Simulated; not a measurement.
Results of a calculation; reference values are marked as such.
All-electron atom: Gd I in [Kr] 4d10 4f7 5s2 5p5 5d1 6s2 6p1 (not the ground configuration).

Code: a radial shooting solver on a logarithmic mesh with Libxc functionals. Model: scalar-relativistic Kohn-Sham, PBE, spin-polarised, spherical densities, finite nucleus; open shells are filled with parallel spins first (spin-orbit coupling, left out, can overturn this in heavy ions); Fermi nuclear charge, rms radius 5.1569 fm.

Energy parts (eV):
| part | energy |
|---|---|
| total | -306663.56 |
| kinetic | 329245.10 |
| electron-nucleus | -747705.51 |
| Hartree | 118565.27 |
| exchange-correlation | -6768.41 |

Orbitals (lengths in bohr, moments of r in powers of bohr):
orbital,occ.,eigenvalue (eV),<r>
1s up,1,-50100.62,0.02191
1s down,1,-50100.54,0.02191
2s up,1,-8276.810,0.09329
2s down,1,-8276.685,0.09328
2p up,3,-7366.737,0.08237
2p down,3,-7366.609,0.08237
3s up,1,-1839.870,0.2445
3s down,1,-1837.157,0.2443
3p up,3,-1557.853,0.2431
3p down,3,-1555.142,0.2428
3d up,5,-1185.117,0.2213
3d down,5,-1183.011,0.2210
4s up,1,-377.3209,0.5530
4s down,1,-370.9764,0.5530
4p up,3,-284.3640,0.5854
4p down,3,-278.0620,0.5854
4d up,5,-155.7265,0.6361
4d down,5,-149.4442,0.6365
5s up,1,-56.7054,1.314
5s down,1,-52.1672,1.332
5p up,3,-33.5156,1.518
5p down,2,-29.6872,1.553
4f up,7,-16.4944,0.8400
4f down,0,-10.5322,0.8715
5d up,1,-6.4147,2.337
6s up,1,-6.1742,3.591
6s down,1,-4.9976,3.745
5d down,0,-4.2389,2.550
6p up,1,-2.5654,4.756
6p down,0,-1.7113,5.100

The highest occupied level is 6p up at -2.565 eV. The configuration is held as typed, so some empty levels lie below it. The electron density at the nucleus is 6.583e+05 e/bohr^3 (large components only). Summed over all electrons, <r^2> = 95.22 bohr^2, which gives a Langevin (diamagnetic) susceptibility term of -75.4 x 10^-6 cm^3/mol. The spin density at the nucleus is 1.45 e/bohr^3 (1s -0.56, 2s -0.96, 3s -16.63, 4s 2.94, 5s 12.84, 6s 3.81). The density falls to 0.001 e/bohr^3 at r = 5.47 bohr.

The run behind this took 0.42 s of wall time on one thread (processor not recorded).
